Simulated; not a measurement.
C2H6ClNSi, SMILES `C=CN[SiH2]Cl`. Charge 0, multiplicity 1.

Z-matrix (Å, degrees):
```
Si
Cl 1 2.062
N 1 1.712 2 114.0
H 1 1.477 2 106.8 3 118.7
H 1 1.478 2 106.3 3 -119.1
C 3 1.387 1 125.4 2 -80.1
H 3 1.010 1 119.0 2 86.3
C 6 1.330 3 126.2 1 169.0
H 6 1.087 3 113.8 1 -11.9
H 8 1.080 6 120.2 3 178.6
H 8 1.085 6 122.0 3 -1.3
```

Q: List the harmonic frequencies (cm⁻¹, unscaled) at PBE0-D4/def2-TZVP. (Estimate.)

A: Computed: 61, 100, 199, 248, 433, 511, 545, 606, 710, 759, 843, 846, 891, 924, 1004, 1028, 1234, 1340, 1357, 1467, 1721, 2260, 2274, 3166, 3171, 3269, 3604.

Q: Is this a minimum?

A: Yes, all 27 modes are real.

Q: Give the ideal-gas thermochemistry at 298.15 K and 1 bar (rigid rotor, harmonic oscillator; point group C1, symmetry number 1).

A: Zero-point energy 206.8 kJ/mol; H(298) − E = 227.2 kJ/mol; entropy 348.2 J/(mol·K), of which translation 167.2, rotation 115.5, vibration 65.5; G(298) − E = 123.4 kJ/mol. Modes under 100 cm⁻¹ are hindered rotations or soft bends, so the harmonic entropy is rough.

Q: Rotational constants (cm⁻¹)?

A: 0.2477, 0.04684, 0.04189.

Wall-clock times of runs on this molecule (11 atoms): PBE0-D4/def2-TZVP relaxation, 18 s; PBE0-D4/def2-TZVP vibrational analysis, 85 s. They ran on 4 threads (processor not recorded). The program was a development build.
